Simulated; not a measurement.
The numbers below are computed, except where a source is named.
No52+, 50 electrons, occupied as [Kr] 4d10 4f4 (the NIST ground configuration).

Level of theory: non-relativistic Kohn-Sham, TPSS, spin-polarised, spherical densities, point nucleus; open shells are filled with parallel spins first (spin-orbit coupling, left out, can overturn this in heavy ions); meta-GGA in the generalised Kohn-Sham scheme; relativity is left out, which matters for an element this heavy (a radial shooting solver on a logarithmic mesh with Libxc functionals).

Energy parts (hartree):
| part | energy |
|---|---|
| total | -30960.9122 |
| kinetic | 30957.8069 |
| electron-nucleus | -68525.4400 |
| Hartree | 7017.9742 |
| exchange-correlation | -411.2534 |

Orbitals (lengths in bohr, moments of r in powers of bohr):
[
 {"orbital": "1s up", "occ.": "1", "eigenvalue (hartree)": "-4667.278", "<r>": "0.01481"},
 {"orbital": "1s down", "occ.": "1", "eigenvalue (hartree)": "-4667.278", "<r>": "0.01481"},
 {"orbital": "2s up", "occ.": "1", "eigenvalue (hartree)": "-901.2146", "<r>": "0.06174"},
 {"orbital": "2s down", "occ.": "1", "eigenvalue (hartree)": "-901.2002", "<r>": "0.06174"},
 {"orbital": "2p up", "occ.": "3", "eigenvalue (hartree)": "-877.4839", "<r>": "0.05201"},
 {"orbital": "2p down", "occ.": "3", "eigenvalue (hartree)": "-877.4750", "<r>": "0.05201"},
 {"orbital": "3s up", "occ.": "1", "eigenvalue (hartree)": "-299.9525", "<r>": "0.1512"},
 {"orbital": "3s down", "occ.": "1", "eigenvalue (hartree)": "-299.5730", "<r>": "0.1511"},
 {"orbital": "3p up", "occ.": "3", "eigenvalue (hartree)": "-288.3879", "<r>": "0.1430"},
 {"orbital": "3p down", "occ.": "3", "eigenvalue (hartree)": "-288.0453", "<r>": "0.1429"},
 {"orbital": "3d up", "occ.": "5", "eigenvalue (hartree)": "-266.9917", "<r>": "0.1234"},
 {"orbital": "3d down", "occ.": "5", "eigenvalue (hartree)": "-266.7445", "<r>": "0.1233"},
 {"orbital": "4s up", "occ.": "1", "eigenvalue (hartree)": "-135.5923", "<r>": "0.3008"},
 {"orbital": "4s down", "occ.": "1", "eigenvalue (hartree)": "-135.2776", "<r>": "0.3011"},
 {"orbital": "4p up", "occ.": "3", "eigenvalue (hartree)": "-130.0877", "<r>": "0.2965"},
 {"orbital": "4p down", "occ.": "3", "eigenvalue (hartree)": "-129.7575", "<r>": "0.2970"},
 {"orbital": "4d up", "occ.": "5", "eigenvalue (hartree)": "-120.0728", "<r>": "0.2847"},
 {"orbital": "4d down", "occ.": "5", "eigenvalue (hartree)": "-119.6974", "<r>": "0.2852"},
 {"orbital": "4f up", "occ.": "4", "eigenvalue (hartree)": "-107.0565", "<r>": "0.2576"},
 {"orbital": "4f down", "occ.": "0", "eigenvalue (hartree)": "-106.5682", "<r>": "0.2582"},
 {"orbital": "5s up", "occ.": "0", "eigenvalue (hartree)": "-76.89615", "<r>": "0.5171"},
 {"orbital": "5s down", "occ.": "0", "eigenvalue (hartree)": "-76.76243", "<r>": "0.5179"},
 {"orbital": "5p up", "occ.": "0", "eigenvalue (hartree)": "-74.20207", "<r>": "0.5183"},
 {"orbital": "5p down", "occ.": "0", "eigenvalue (hartree)": "-74.06506", "<r>": "0.5191"}
]

The highest occupied level is 4f up at -2913.2 eV. Spin moment in Bohr magnetons: 4. Virial ratio -V/T = 2.00010. The electron density at the nucleus is 7.683e+05 e/bohr^3. The density falls to 0.001 e/bohr^3 at r = 0.84 bohr.

The run behind this took 0.22 s of wall time on one thread (processor not recorded).
